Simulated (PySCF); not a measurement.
Structure problem from calculated spectra and properties.

Formula: C7H12O.

- Rotational structure: rotational constants A, B, C: 3.152, 1.515, 1.321 GHz [GFN2-xTB]
- 13C NMR: chemical shifts (computed TMS as zero) by class: 207.8 (1 C), 139.4 (1 C), 135.9 (1 C), 45.4 (1 C), 27.5 (3 C) ppm [GIAO PBE0/pcSseg-1]
- 1H NMR: chemical shifts (computed TMS as zero) by class: 7.13 (1 H), 7.03 (1 H), 6.13 (1 H), 1.14 (9 H) ppm [GIAO PBE0/pcSseg-1]
- NMR, other nuclei: isotropic shieldings of nuclei other than C and H, by class: -275 (1 O) ppm [GIAO PBE0/pcSseg-1]
- Dipole: 2.64 D [PBE0/pcSseg-1]

Electronic properties: PySCF, gas phase, density fitting. Levels stand in brackets. The structure is a single GFN2-xTB conformer in the gas phase; no vibrational or solvent corrections. Each NMR value is the plain mean over a class of atoms that symmetry, rotation or inversion makes alike.

Task: What is the compound? Reason from the data.

Result: Numbering: `[CH2:1]=[CH:2][C:3](=[O:4])[C:5]([CH3:6])([CH3:7])[CH3:8]`. Its formula, C7H12O, gives 2 degrees of unsaturation: 0 rings and 2 π bonds in the structure found. 7 carbons fall into 5 classes; from least to most shielded: ketone carbonyl carbon [C3] (207.8 ppm), terminal =CH2 carbon [C1] (139.4 ppm), alkene CH carbon [C2] (135.9 ppm), sp3 carbon next to a carbonyl [C5] (45.4 ppm), methyl carbon [C6/C7/C8] (27.5 ppm, 3 C). Hydrogen classes from least to most shielded: 1 H on a terminal =CH2 carbon, C1 (7.13 ppm), 1 H on an alkene CH carbon, C2 (7.03 ppm), 1 H on a terminal =CH2 carbon, C1 (6.13 ppm), 9 H on 3 methyl carbons, C6/C7/C8 (1.14 ppm, a mean of values up to 0.9 ppm apart in this geometry). The other shieldings belong to: -275 ppm, ketone oxygen [O4]. The optimised geometry has point group Cs and is an asymmetric top. Structure: `C=CC(=O)C(C)(C)C`. Computed isomers that give other values at the same levels: `C=CC/C=C\OCC` (13C chemical shifts (computed TMS as zero) by class: 152.0 (1 C), 148.0 (1 C), 119.5 (1 C), 111.6 (1 C), 70.2 (1 C), 35.4 (1 C), 17.7 (1 C) ppm); `C=CC1(OC)CCC1` (13C chemical shifts (computed TMS as zero) by class: 150.1 (1 C), 121.1 (1 C), 80.0 (1 C), 50.8 (1 C), 36.3 (2 C), 11.7 (1 C) ppm); `C[C@@H](C=O)C1CCC1` (13C chemical shifts (computed TMS as zero) by class: 209.2 (1 C), 60.1 (1 C), 35.1 (1 C), 27.1 (1 C), 25.6 (1 C), 16.7 (1 C), 13.1 (1 C) ppm). The assignments are read from this structure; whether some other isomer fits the data as well wasn't checked.

Conformer computed: `[CH2:1]=[CH:2][C:3](=[O:4])[C:5]([CH3:6])([CH3:7])[CH3:8]`: C1–C2–C3–O4 0°, C2–C3–C5–C6 61°.

Timing: 4 timed runs behind this (PBE0/pcSseg-1 NMR shielding; inputs of 20 atoms) needed 25 to 39 s of wall time each, on one thread of Arm Neoverse V1 (where recorded). Some hosts were shared with other jobs.
